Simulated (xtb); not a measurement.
xtb input (GFN1-xTB):

```bash
xtb mol.xyz --gfn 1 --sp --chrg -1 --uhf 0
```
mol.xyz:
```
17

C      2.53958586    -0.15530217    -0.00402140
C      1.23564468    -0.58956396    -0.21485079
C      0.04394341     0.12132755    -0.25763907
C      0.06670004     1.61330760    -0.12858270
C     -1.27678525    -0.55565852    -0.41537526
C     -2.16641315    -0.59885392     0.84782084
H      3.37127886    -0.84632942    -0.07127278
H      2.77430958     0.87785691     0.22603921
H      1.12617557    -1.66697834    -0.38035431
H     -0.87124083     2.06196026    -0.48611689
H      0.88982220     2.04942576    -0.71909753
H      0.21879963     1.99125850     0.90089572
H     -1.89016529    -0.07730280    -1.20730235
H     -1.11420646    -1.59051643    -0.74484935
H     -2.35844197     0.41299606     1.21686169
H     -1.66188793    -1.14897173     1.64714782
H     -3.14049674    -1.07493837     0.65393922
```

Output:

```
           -------------------------------------------------
          |                Calculation Setup                |
           -------------------------------------------------

           -------------------------------------------------
          |                 G F N 1 - x T B                 |
           -------------------------------------------------

        Reference                      10.1021/acs.jctc.7b00118
      * Hamiltonian:
        H0-scaling (s, p, d)           1.850000    2.250000    2.000000
        zeta-weighting                 0.000000
      * Dispersion:
        s8                             2.400000
        a1                             0.630000
        a2                             5.000000
        s9                             0.000000
      * Repulsion:
        kExp                           1.500000
        rExp                           1.000000
      * Coulomb:
        alpha                          2.000000
        third order                    atomic
        anisotropic                    false
      * Halogen bond correction:
        rad-scale                      1.300000
        damping                        0.440000

          ...................................................
          :                      SETUP                      :
          :.................................................:
          :  # basis functions                  46          :
          :  # atomic orbitals                  46          :
          :  # shells                           34          :
          :  # electrons                        36          :
          :  # halogen bonds                     0          :
          :  max. iterations                   250          :
          :  Hamiltonian                  GFN1-xTB          :
          :  restarted?                      false          :
          :  GBSA solvation                  false          :
          :  PC potential                    false          :
          :  electronic temp.          300.0000000     K    :
          :  accuracy                    1.0000000          :
          :  -> integral cutoff          0.2500000E+02      :
          :  -> integral neglect         0.1000000E-07      :
          :  -> SCF convergence          0.1000000E-05 Eh   :
          :  -> wf. convergence          0.2000000E-04 e    :
          :  Broyden damping             0.4000000          :
          :  net charge                         -1          :
          :  unpaired electrons                  0          :
          ...................................................

 iter      E             dE          RMSdq      gap      omega  full diag
   1    -19.0073109 -0.190073E+02  0.888E+00    3.86       0.0  T
   2    -19.0434785 -0.361677E-01  0.535E+00    3.66       1.0  T
   3    -19.0431662  0.312345E-03  0.827E-01    3.35       1.0  T
   4    -19.0465223 -0.335610E-02  0.211E-01    3.40       1.0  T
   5    -19.0467435 -0.221250E-03  0.255E-02    3.46       1.0  T
   6    -19.0467459 -0.241042E-05  0.759E-03    3.45       3.2  T
   7    -19.0467462 -0.232767E-06  0.271E-03    3.46       9.0  T
   8    -19.0467462 -0.300368E-07  0.369E-04    3.46      65.7  T
   9    -19.0467462 -0.410630E-09  0.428E-05    3.46     566.8  T
  10    -19.0467462 -0.553513E-11  0.236E-05    3.46    1026.2  T

   *** convergence criteria satisfied after 10 iterations ***

         #    Occupation            Energy/Eh            Energy/eV
      -------------------------------------------------------------
         1        2.0000           -0.4790499             -13.0356
       ...           ...                  ...                  ...
        12        2.0000           -0.3138848              -8.5412
        13        2.0000           -0.2995681              -8.1517
        14        2.0000           -0.2839242              -7.7260
        15        2.0000           -0.2619189              -7.1272
        16        2.0000           -0.2467376              -6.7141
        17        2.0000           -0.2156342              -5.8677
        18        2.0000           -0.1076194              -2.9285 (HOMO)
        19                          0.0193742               0.5272 (LUMO)
        20                          0.0383625               1.0439
        21                          0.0503872               1.3711
        22                          0.0624752               1.7000
        23                          0.0831278               2.2620
       ...                                ...                  ...
        46                          0.7820224              21.2799
      -------------------------------------------------------------
                  HL-Gap            0.1269937 Eh            3.4557 eV
             Fermi-level           -0.0441226 Eh           -1.2006 eV

 SCC (total)                   0 d,  0 h,  0 min,  0.014 sec
 SCC setup                      ...        0 min,  0.000 sec (  0.714%)
 Dispersion                     ...        0 min,  0.000 sec (  0.423%)
 classical contributions        ...        0 min,  0.000 sec (  0.215%)
 integral evaluation            ...        0 min,  0.003 sec ( 23.454%)
 iterations                     ...        0 min,  0.003 sec ( 24.524%)
 molecular gradient             ...        0 min,  0.007 sec ( 49.726%)
 printout                       ...        0 min,  0.000 sec (  0.842%)

         :::::::::::::::::::::::::::::::::::::::::::::::::::::
         ::                     SUMMARY                     ::
         :::::::::::::::::::::::::::::::::::::::::::::::::::::
         :: total energy             -18.773693236763 Eh    ::
         :: gradient norm              0.029923705261 Eh/a0 ::
         :: HOMO-LUMO gap              3.455673372072 eV    ::
         ::.................................................::
         :: SCC energy               -19.046746189015 Eh    ::
         :: -> electrostatic           0.105502915090 Eh    ::
         :: repulsion energy           0.279289015968 Eh    ::
         :: dispersion energy         -0.006236063715 Eh    ::
         :: halogen bond corr.         0.000000000000 Eh    ::
         :: add. restraining           0.000000000000 Eh    ::
         :: total charge              -1.000000000000 e     ::
         :::::::::::::::::::::::::::::::::::::::::::::::::::::

           -------------------------------------------------
          |                Property Printout                |
           -------------------------------------------------

    * Orbital Energies and Occupations

         #    Occupation            Energy/Eh            Energy/eV
      -------------------------------------------------------------
         1        2.0000           -0.4790499             -13.0356
       ...           ...                  ...                  ...
         6        2.0000           -0.3785596             -10.3011
         7        2.0000           -0.3678226             -10.0090
         8        2.0000           -0.3500748              -9.5260
         9        2.0000           -0.3398265              -9.2471
        10        2.0000           -0.3307158              -8.9992
        11        2.0000           -0.3234809              -8.8024
        12        2.0000           -0.3138848              -8.5412
        13        2.0000           -0.2995681              -8.1517
        14        2.0000           -0.2839242              -7.7260
        15        2.0000           -0.2619189              -7.1272
        16        2.0000           -0.2467376              -6.7141
        17        2.0000           -0.2156342              -5.8677
        18        2.0000           -0.1076194              -2.9285 (HOMO)
        19                          0.0193742               0.5272 (LUMO)
        20                          0.0383625               1.0439
        21                          0.0503872               1.3711
        22                          0.0624752               1.7000
        23                          0.0831278               2.2620
        24                          0.0881186               2.3978
        25                          0.1089991               2.9660
        26                          0.1149526               3.1280
        27                          0.1213579               3.3023
        28                          0.1279897               3.4828
        29                          0.1462070               3.9785
       ...                                ...                  ...
        46                          0.7820224              21.2799
      -------------------------------------------------------------
                  HL-Gap            0.1269937 Eh            3.4557 eV
             Fermi-level           -0.0441226 Eh           -1.2006 eV

  Mulliken/CM5 charges         n(s)   n(p)   n(d)
     1C    -0.35723 -0.45907   0.990  3.368  0.000
     2C    -0.01517 -0.07195   1.042  2.974  0.000
     3C    -0.23985 -0.26281   1.021  3.219  0.000
     4C    -0.04763 -0.18849   0.994  3.054  0.000
     5C    -0.00935 -0.11346   1.020  2.990  0.000
     6C    -0.08841 -0.23699   1.011  3.077  0.000
     7H    -0.04017  0.01198   1.040  0.000  0.000
     8H    -0.02555  0.02745   1.026  0.000  0.000
     9H    -0.04648  0.00976   1.046  0.000  0.000
    10H    -0.02916  0.02234   1.029  0.000  0.000
    11H    -0.01046  0.04090   1.010  0.000  0.000
    12H    -0.02609  0.02371   1.026  0.000  0.000
    13H    -0.02911  0.02417   1.029  0.000  0.000
    14H    -0.01332  0.04196   1.013  0.000  0.000
    15H     0.00006  0.05163   1.000  0.000  0.000
    16H    -0.00007  0.05130   1.000  0.000  0.000
    17H    -0.02201  0.02757   1.022  0.000  0.000

Wiberg/Mayer (AO) data.
largest (>0.10) Wiberg bond orders for each atom

 ---------------------------------------------------------------------------
     #   Z sym  total        # sym  WBO       # sym  WBO       # sym  WBO
 ---------------------------------------------------------------------------
     1   6 C    3.786 --     2 C    1.524     7 H    0.985     8 H    0.982
                             3 C    0.235
     2   6 C    3.991 --     1 C    1.524     3 C    1.441     9 H    0.968
     3   6 C    3.781 --     2 C    1.441     5 C    1.014     4 C    1.011
                             1 C    0.235
     4   6 C    3.987 --     3 C    1.011    10 H    0.986    11 H    0.980
                            12 H    0.978
     5   6 C    3.981 --     3 C    1.014     6 C    0.984    14 H    0.977
                            13 H    0.972
     6   6 C    3.990 --    17 H    0.989    15 H    0.988    16 H    0.988
                             5 C    0.984
     7   1 H    1.010 --     1 C    0.985
     8   1 H    1.005 --     1 C    0.982
     9   1 H    1.008 --     2 C    0.968
    10   1 H    1.010 --     4 C    0.986
    11   1 H    1.016 --     4 C    0.980
    12   1 H    1.018 --     4 C    0.978
    13   1 H    1.017 --     5 C    0.972
    14   1 H    1.016 --     5 C    0.977
    15   1 H    1.020 --     6 C    0.988
    16   1 H    1.024 --     6 C    0.988
    17   1 H    1.012 --     6 C    0.989
 ---------------------------------------------------------------------------

Topologies differ in total number of bonds
Writing topology from bond orders to xtbtopo.mol

 dipole moment from electron density (au)
     X       Y       Z
  -1.8638   0.0435   0.1364  total (Debye):    4.751

           -------------------------------------------------
          | TOTAL ENERGY              -18.773693236763 Eh   |
          | GRADIENT NORM               0.029923705261 Eh/α |
          | HOMO-LUMO GAP               3.455673372072 eV   |
           -------------------------------------------------

------------------------------------------------------------------------
------------------------------------------------------------------------
Note: The following floating-point exceptions are signalling: IEEE_DENORMAL
normal termination of xtb
 total:
 SCF:
```
